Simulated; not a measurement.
Delta-SCF ionisation energy (eV) across the periodic table, neutral atoms in their NIST ground configurations, period by period with the f blocks last; some elements are not shown. All-electron calculation, scalar-relativistic Kohn-Sham, BLYP, spin-polarised, spherical densities, finite nucleus; open shells are filled with parallel spins first (spin-orbit coupling, left out, can overturn this in heavy ions); Fermi nuclear charge, rms radius of each element as measured or else 0.836 A^(1/3) + 0.57 fm. Program: a radial shooting solver on a logarithmic mesh with Libxc functionals.

Li 5.531  Be 8.979  B 8.410  C 11.555  N 14.729  O 13.814  F 17.851  Ne 21.984
Mg 7.640  Al 5.764  Si 8.000  P 10.227  S 10.287  Cl 12.948  Ar 15.661
K 4.457  Ca 6.077  Sc 6.512  Ti 6.824  V 6.244  Cr 7.253  Mn 7.546  Fe 8.053  Co 7.862  Ni 7.241  Cu 8.443  Zn 9.712  Ga 5.793  Ge 7.731  As 9.602  Se 9.627  Br 11.775  Kr 13.924
Rb 4.279  Sr 5.682  Zr 6.569  Nb 7.002  Mo 7.281  Tc 7.230  Ru 7.698  Rh 7.827  Pd 8.918  Ag 8.002  Cd 9.146  In 5.460  Sn 7.109  Sb 8.676  Te 8.732  I 10.468  Xe 12.192
Cs 3.955  Ba 5.169  Lu 5.247  Hf 6.680  Ta 7.615  W 7.856  Re 8.067  Os 8.661  Ir 9.186  Pt 9.481  Au 9.593  Hg 10.526  Tl 5.285  Pb 6.822  Bi 8.268  Po 8.323  At 9.888  Rn 11.434
Fr 4.120  Ra 5.263  Lr 3.848  Rf 5.758  Db 6.943  Sg 8.077  Bh 9.177  Hs 8.045
La 5.760  Ce 5.901  Pr 5.429  Nd 5.485  Pm 5.540  Sm 5.594  Eu 5.648  Gd 6.082  Tb 5.892  Dy 5.994  Ho 6.090  Er 6.184  Tm 6.277  Yb 6.369
Ac 5.033  Th 6.261  Pa 5.442  U 5.511  Np 6.232  Pu 5.883  Am 5.933  Cm 5.461  Bk 6.221  Cf 6.337  Es 6.445  Fm 6.549  Md 6.650  No 6.749

Open shells are spherical and high-spin; term and fine-structure splittings are not resolved. Spin-orbit splitting is averaged out at the scalar-relativistic level.

Run times: 208 timed runs behind this took 0.12 to 0.89 s of wall time each (median 0.34 s), on one thread (processor not recorded).
